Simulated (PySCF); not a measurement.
C2H4F2Si, SMILES C=C(F)[SiH2]F. Heavy atoms are numbered as in [CH2:1]=[C:2]([F:3])[SiH2:4][F:5]. Hydrogens are named by the atom that carries them.

Coordinates come from a TPSSh-D3(BJ)/def2-SVP optimisation. The structure was generated by enumeration, and PubChem lists no compound with its InChIKey, so it may never have been made. The values are those of a single conformer.

The numbers are results of PBE/def2-TZVP in PySCF, not measurements.

ESP charges are fitted to the potential on shells at 1.4 to 2.0 van der Waals radii. Atomic charges (e), one atom of each kind:

```tsv
atom	meta-Löwdin	IAO	ESP fit	Mulliken
C1 (CH2)	-0.29	-0.35	-0.53	-0.30
C2	0.04	-0.01	0.20	0.10
F3	-0.25	-0.26	…	-0.17
Si4 (SiH2)	0.89	1.05	…	0.43
F5	-0.48	-0.52	-0.22	-0.30
H on C1	0.15	0.18	…	0.15
H on Si4	-0.09	-0.13	-0.04	-0.03
```

Some entries are withheld; supply them. (Estimate from the structure and the level; the computed values follow.)


- F3, ESP fit: -0.16
- Si4 (SiH2), ESP fit: 0.35
- H on C1, ESP fit: 0.21

Computed Mayer and Wiberg (Löwdin basis) orders of the bonds:
```tsv
bond	Mayer	Wiberg
C1–C2	1.83	2.15
C2–F3	1.02	1.70
C2–Si4	1.00	1.07
Si4–F5	1.11	1.71
```
